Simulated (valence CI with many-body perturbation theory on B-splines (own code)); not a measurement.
The numbers below are computed, except where a source is named.
**Ac38+: magnetic and hyperfine properties of the levels**

Method: valence CI with perturbative core correlation (CI+MBPT): five valence electrons over a frozen Dirac-Fock core [Kr] 4d10, radial functions for each j: 7 s, 7 p, 7 d, 7 f, 4 g, 2 h, with the one-electron correlation potential Σ1 (screened to all orders), the two-electron term Σ2, the three-electron term Σ3, Breit, model QED; selected single and double excitations, second order for the rest, scaled by the run's own slope (own B-spline code, finite nucleus).

The last digits are not significant, and no measured levels were compared; by estimate large intervals hold to a few tenths of a per cent, small ones and those within an open d or f shell to about a per cent. Among the levels kept, up to 950 cm⁻¹ of a level comes from second order outside the variational space, and about a tenth of that is noise between levels of different J, which matters for small intervals. Only levels of the ground parity were solved; by the run's estimate the other parity begins above the list, which can be wrong where configurations are misplaced.

A/g_I is the dipole constant over the nuclear g factor μ/I (μ in nuclear magnetons, uniformly magnetised nucleus), B/Q the quadrupole constant per barn. Both hold the static response of the core; the bare values leave it out. Large factors of s and p1/2 electrons are usually good to 5 to 10 %; those of open d and f shells near neutrality can be off by tens of per cent, and small factors of p3/2, d and f electrons come from cancelling terms and can be off by a factor of two or in sign, in half-filled shells by more. B is blank for J = 1/2, where it vanishes, and for nearly pure S terms. Energies count from the lowest level.

Levels are named by their leading jj configuration (3d3/2^4 stands for four electrons in 3d with j = 3/2), which in mixed levels can hold well under half, so a name can repeat and another be missing. Letters in brackets count levels of one name in rising energy.

```tsv
Level	E (cm⁻¹)	g	A/g_I (MHz)	A/g_I bare	B/Q (MHz/b)	B/Q bare
(4f5/2^5) J=5/2	0.0	0.659	11300	10500	-10000	-9150
(4f5/2^4 4f7/2) J=7/2 [a]	60837	0.933	7640	7580	-8400	-7680
(4f5/2^4 4f7/2) J=5/2	72557	0.934	8470	8510	-5670	-5110
(4f5/2^4 4f7/2) J=3/2 [a]	78152	0.866	10000	9970	-2660	-2360
(4f5/2^4 4f7/2) J=1/2	87417	-0.258	25300	22400		
(4f5/2^4 4f7/2) J=9/2 [a]	93663	1.028	6900	7140	-6210	-5710
(4f5/2^4 4f7/2) J=15/2	101270	1.005	7500	7720	1810	1430
(4f5/2^4 4f7/2) J=11/2 [a]	107810	1.044	7000	7330	-3380	-3160
(4f5/2^4 4f7/2) J=7/2 [b]	112390	1.174	5190	5840	-125	-157
(4f5/2^4 4f7/2) J=13/2	113790	1.034	7200	7510	-2370	-2290
(4f5/2^4 4f7/2) J=9/2 [b]	131900	1.178	5330	6010	5750	5140
(4f5/2^3 4f7/2^2) J=5/2 [a]	146280	1.312	3510	4520	-801	-793
(4f5/2^4 4f7/2) J=11/2 [b]	151520	1.200	5250	6010	9160	8200
(4f5/2^3 4f7/2^2) J=9/2 [a]	158880	0.980	6830	6870	-5210	-4760
(4f5/2^3 4f7/2^2) J=5/2 [b]	159720	0.970	8160	8320	-7450	-6740
(4f5/2^3 4f7/2^2) J=15/2 [a]	163880	1.081	6400	6800	-2670	-2590
(4f5/2^3 4f7/2^2) J=3/2 [a]	165140	0.809	9430	9070	826	697
(4f5/2^3 4f7/2^2) J=11/2 [a]	167200	1.030	6600	6820	-2930	-2710
(4f5/2^3 4f7/2^2) J=13/2 [a]	169560	1.043	6620	6890	-3940	-3660
(4f5/2^4 4f7/2) J=3/2 [b]	171070	1.627	-1080	699	3110	2780
(4f5/2^3 4f7/2^2) J=1/2 [a]	175900	0.309	21300	20300		
(4f5/2^3 4f7/2^2) J=17/2 [a]	180530	1.014	7020	7220	6920	6170
(4f5/2^3 4f7/2^2) J=7/2 [a]	181080	0.962	6970	6950	-437	-443
(4f5/2^3 4f7/2^2) J=7/2 [b]	187800	0.999	7590	7800	-1060	-908
(4f5/2^3 4f7/2^2) J=9/2 [b]	197030	1.040	6340	6570	5710	5120
(4f5/2^3 4f7/2^2) J=15/2 [b]	199010	1.000	7230	7400	809	718
(4f5/2^3 4f7/2^2) J=9/2 [c]	199430	1.034	6890	7160	-966	-905
(4f5/2^3 4f7/2^2) J=19/2	201680	1.039	6860	7150	9710	8690
(4f5/2^3 4f7/2^2) J=5/2 [c]	203270	1.050	5920	6140	2200	2010
(4f5/2^3 4f7/2^2) J=11/2 [b]	205720	1.078	6420	6820	630	532
(4f5/2^3 4f7/2^2) J=21/2	205990	1.047	6890	7210	12900	11500
(4f5/2^3 4f7/2^2) J=13/2 [b]	209320	0.972	7680	7790	-3570	-3180
(4f5/2^3 4f7/2^2) J=17/2 [b]	209370	1.006	7400	7620	-287	-259
(4f5/2^3 4f7/2^2) J=3/2 [b]	210510	1.359	-826	-116	5520	4980
(4f5/2^3 4f7/2^2) J=13/2 [c]	213240	1.061	6780	7150	2470	2180
(4f5/2^3 4f7/2^2) J=5/2 [d]	215220	0.887	9260	9210	4010	3590
(4f5/2^3 4f7/2^2) J=7/2 [c]	215420	1.384	2530	3720	5300	4730
(4f5/2^3 4f7/2^2) J=9/2 [d]	221720	1.083	6380	6790	1160	1040
(4f5/2^3 4f7/2^2) J=11/2 [c]	223440	1.047	6480	6750	9830	8840
(4f5/2^3 4f7/2^2) J=15/2 [c]	229420	1.095	6090	6520	3580	3130
```

Task: Take the isotope of mass number 227, with I = 3/2, μ = 1.1 μN and Q = 1.74 b. What is the hyperfine structure of (4f5/2^4 4f7/2) J=11/2 [a]?

Result: From the table A = 5130 MHz, B = -5880 MHz. Shifts from the centre of gravity in MHz: F = 4: -52400, F = 5: -23100, F = 6: 8680, F = 7: 40900.

Run time: the calculation behind this took 5.4 min of wall time on one thread of Intel Xeon at 2.3 GHz. The host was shared, so the time is rough.
